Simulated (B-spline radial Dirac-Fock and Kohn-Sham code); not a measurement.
# Core and valence levels of Sm²⁺

System: the Sm²⁺ ion, configuration [Xe] 4f6, inside a Watson sphere of charge -2 and radius 3 Å (a model of the Madelung potential; inside it an electron's potential energy is raised by 9.6 eV); nuclear rms radius 5.0819 fm (A = 152).

Input of the calculation (task.json; shells as n, l, electrons):

```json
{"items": [{
  "Z": 62,
  "q": 2,
  "cfg": [[1, 0, 2], [2, 0, 2], [2, 1, 6], [3, 0, 2], [3, 1, 6], [3, 2, 10], [4, 0, 2], [4, 1, 6], [4, 2, 10], [4, 3, 6], [5, 0, 2], [5, 1, 6]],
  "A": 152,
  "rrms": 5.0819,
  "watson": [-2, 3.0],
  "do": ["binding"]
}]}
```

Command: `python xray_run.py task.json out`

These are calculated numbers from a radial atomic solver; the model is ΔSCF Dirac-Fock with Breit, self-energy and vacuum polarisation, finite nucleus, configuration average. No correlation. Energies are counted from the vacuum level.

All terms are in eV, carry their sign (relaxation lowers the binding energy) and add up to the binding energy; ⟨r⟩ is the mean radius of the orbital in the initial state.

```
subshell  −ε (Koopmans)  relaxation    Gaunt  retardation  self-energy  vacuum polarisation  binding energy  ⟨r⟩ (bohr)
      1s        47111.9      -76.28  -140.20        12.06       -78.58                12.47         46841.4       0.023
      2s         7816.0      -43.49   -14.12         0.92       -10.42                 1.54          7750.5       0.096
   2p1/2         7389.7      -47.42   -24.72         2.74         0.38                 0.01          7320.7       0.081
   2p3/2         6785.1      -45.47   -17.52         3.44        -0.52                -0.07          6725.0       0.087
      3s         1764.2      -22.80    -2.29         0.11        -2.28                 0.32          1737.3       0.254
   3p1/2         1580.4      -23.49    -4.22         0.42         0.06                 0.00          1553.2       0.244
   3p3/2         1455.4      -22.61    -2.80         0.59        -0.12                -0.02          1430.4       0.256
   3d3/2         1140.9      -24.60    -1.58         0.11         0.19                -0.02          1115.0       0.228
   3d5/2         1114.1      -24.26    -0.97         0.12         0.11                -0.02          1089.0       0.232
      4s          375.4       -9.31    -0.44         0.02        -0.52                 0.07           365.3       0.579
   4p1/2          303.0       -8.99    -0.81         0.08         0.02                 0.00           293.3       0.595
   4p3/2          275.3       -8.40    -0.49         0.12        -0.02                 0.00           266.5       0.622
   4d3/2          154.6       -7.68    -0.17         0.01         0.04                 0.00           146.8       0.667
   4d5/2          149.6       -7.47    -0.05         0.01         0.03                 0.00           142.1       0.677
      4f          14.64       -4.67     0.12        -0.02         0.02                 0.00           10.08       0.953
      5s          56.96       -1.26    -0.06         0.00        -0.08                 0.01           55.57       1.436
   5p1/2          35.11       -1.04    -0.09         0.01         0.01                 0.00           33.99       1.605
   5p3/2          31.32       -0.88    -0.05         0.01         0.00                 0.00           30.40       1.692
```

For the deepest level, K (1s), the Breit terms make up -0.274 % of the binding energy, QED -0.141 % and orbital relaxation -0.163 %.

Spin-orbit splittings: 2p 595.7 eV, 3p 122.8 eV, 3d 25.92 eV, 4p 26.74 eV, 4d 4.71 eV, 5p 3.59 eV.
